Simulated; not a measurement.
`C[N](C)[Zn][Cl]` + HBr → `[Cl][Zn][Br]` + dimethylamine at 298.15 K and 1 bar (ligand exchange at a Zn–N bond).

Gas-phase electronic energies from the program, PBE0-D4/def2-TZVP geometries. CCSD(T)/CBS is the MP2 limit (def2-TZVPP, def2-QZVPP) plus CCSD(T) − MP2 in def2-TZVPP, frozen cores. For Br outer-core shells are correlated without core-valence functions, which leaves a few kJ/mol of doubt a bond. Scalar relativity is left out up to krypton. Each species was taken in one conformer, which may not be the lowest.

```csv
species,CCSD(T)/CBS energy (Eh),H − E (kJ/mol),S (J/(mol·K))
`C[N](C)[Zn][Cl]`,-2372.62212,238.9,367.4
HBr,-2573.91920,24.6,198.6
`[Cl][Zn][Br]`,-4811.59312,20.0,294.1
`CNC`,-135.00321,256.9,271.4
```

H − E and S are ideal-gas, rigid-rotor, harmonic terms from PBE0-D4/def2-TZVP, for one conformer and one mirror image of each species. 1 Eh = 2625.50 kJ/mol, R = 8.31446 J/(mol·K).

Question: By hand: ΔE, ΔH, ΔS and ΔG.

Answer: ΔE = (-4811.59312) + (-135.00321) − (-2372.62212) − (-2573.91920) = -0.05501 Eh = -144.4 kJ/mol. Δ(H − E) = 20.0 + 256.9 − 238.9 − 24.6 = 13.4, so ΔH = -131.0 kJ/mol. ΔS = 294.1 + 271.4 − 367.4 − 198.6 = -0.5 J/(mol·K). ΔG = -131.0 − 298.15 × (-0.5)/1000 = -130.9 kJ/mol.

Question: By hand: the equilibrium constant, and the temperature at which ΔG would vanish if ΔH and ΔS stayed fixed.

Answer: log₁₀ K = −ΔG/(RT ln 10) = 22.9. ΔG = 0 at ΔH/ΔS = 262000 K, far beyond where these terms or the molecules hold.

The number of gas molecules stays the same, so ΔS is small and ΔH decides. A doubt of 5 kJ/mol in ΔE shifts log₁₀ K by 0.9 here. Other conformers and mirror images would add mixing entropy, several J/(mol·K) or more a flexible species. Modes under 60 cm⁻¹, often nearly free rotors, make the harmonic entropy too high. These are equilibria of isolated gas molecules and say nothing of rates. Largest T1 diagnostic: 0.014 (customary marks: 0.02 for closed shells, 0.045 for open ones).

Wall-clock times of runs on species here (2 to 11 atoms): PBE0-D4/def2-TZVPP single point (4 runs), 0.5 to 2.5 s each on 2 to 8 threads; CCSD(T)/def2-QZVPP single point, 6.5 s on 2 threads; PBE0-D4/def2-TZVP relaxation (4 runs), 2.5 to 30 s each on 2 to 8 threads; MP2/def2-QZVPP single point, 12 s on 2 threads; CCSD(T)/def2-TZVPP single point (2 runs), 0.89 to 26 s each on 2 threads; PBE0-D4/def2-TZVP vibrational analysis (4 runs), 3.5 s to 1.9 min each on 2 to 8 threads. They ran on AMD EPYC 7R13 or Arm Neoverse V2 (where recorded). Some hosts were shared with other jobs. The program was a development build.
